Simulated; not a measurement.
The numbers below are computed, except where a source is named.
All-electron atom: Fl I in [Rn] 5f14 6d10 7p2 6f2 (a chosen configuration; the ground configuration is not known).

Level of theory: Dirac Kohn-Sham, PBE, spin-unpolarised, spherical densities, finite nucleus; open shells are shared between the two j in proportion to 2j + 1; Fermi nuclear charge, rms radius 6.1 fm (estimated from 0.836 A^(1/3) + 0.57 fm) (a radial shooting solver on a logarithmic mesh with Libxc functionals).

Energy parts (hartree):
total: -49744.4850
kinetic: 72513.5016
electron-nucleus: -139086.5914
Hartree: 17557.5876
exchange-correlation: -728.9829

Orbitals (lengths in bohr, moments of r in powers of bohr; <r^-3> diverges for s and p1/2; r(max) is where P^2 peaks; r(90%) holds 90 % of the orbital's charge):
orbital,occ.,eigenvalue (hartree),r(90%),r(max),<r^-3>,<r^4>
1s1/2,2,-7384.187,0.0182,0.005021,-,5.567e-08
2s1/2,2,-1513.998,0.0631,0.03342,-,6.574e-06
2p1/2,2,-1479.044,0.0528,0.02144,-,3.359e-06
2p3/2,4,-1037.562,0.0713,0.03385,79450,0.00001081
3s1/2,2,-407.7056,0.154,0.09661,-,0.0002384
3p1/2,2,-389.7658,0.146,0.08752,-,0.0001901
3p3/2,4,-282.7107,0.180,0.1115,21790,0.0004403
3d3/2,4,-253.8051,0.159,0.08411,3954,0.0002636
3d5/2,6,-235.9509,0.167,0.08990,2586,0.0003246
4s1/2,2,-117.8524,0.319,0.2142,-,0.004468
4p1/2,2,-108.8786,0.316,0.2081,-,0.004262
4p3/2,4,-78.20481,0.377,0.2518,6446,0.008739
4d3/2,4,-64.09021,0.373,0.2377,1148,0.008216
4d5/2,6,-59.23756,0.389,0.2488,722.6,0.009728
4f5/2,6,-40.74100,0.370,0.2028,197.8,0.007841
4f7/2,8,-39.30509,0.377,0.2075,178.4,0.008479
5s1/2,2,-31.49351,0.616,0.4259,-,0.06395
5p1/2,2,-27.41605,0.629,0.4287,-,0.06902
5p3/2,4,-18.52793,0.750,0.5100,1862,0.1398
5d3/2,4,-12.54814,0.803,0.5255,301.5,0.1817
5d5/2,6,-11.30564,0.840,0.5479,185.7,0.2168
5f5/2,6,-4.21411,0.999,0.5839,38.58,0.4340
5f7/2,8,-3.94316,1.02,0.5959,34.19,0.4782
6s1/2,2,-6.40172,1.24,0.8381,-,1.066
6p1/2,2,-4.89019,1.33,0.8757,-,1.385
6p3/2,4,-2.95690,1.65,1.067,378.8,3.289
6d3/2,4,-1.19851,2.13,1.251,41.95,9.059
6d5/2,6,-1.03177,2.28,1.323,24.35,11.82
6f5/2,0.857143,-0.02051,15.0,8.715,0.03803,21000
6f7/2,1.14286,-0.02028,15.1,8.796,0.03218,21550
7s1/2,0,-0.97974,2.94,1.849,-,32.60
7p1/2,0.666667,-0.61947,3.46,2.092,-,61.87
7p3/2,1.33333,-0.38335,4.44,2.684,44.01,168.5
7d3/2,0,-0.10703,7.89,4.171,2.432,1619
7d5/2,0,-0.09733,8.42,4.458,1.430,2094

The highest occupied level is 6f7/2 at -0.552 eV. The configuration is held as typed, so some empty levels lie below it. Summed over all electrons, <r^2> = 293.0 bohr^2, which gives a Langevin (diamagnetic) susceptibility term of -232 x 10^-6 cm^3/mol.

Run on one thread of a shared host, so times are rough (Arm Neoverse N1): 0.35 s of CPU time, 0.36 s wall, 16 iterations on 2440 mesh points.
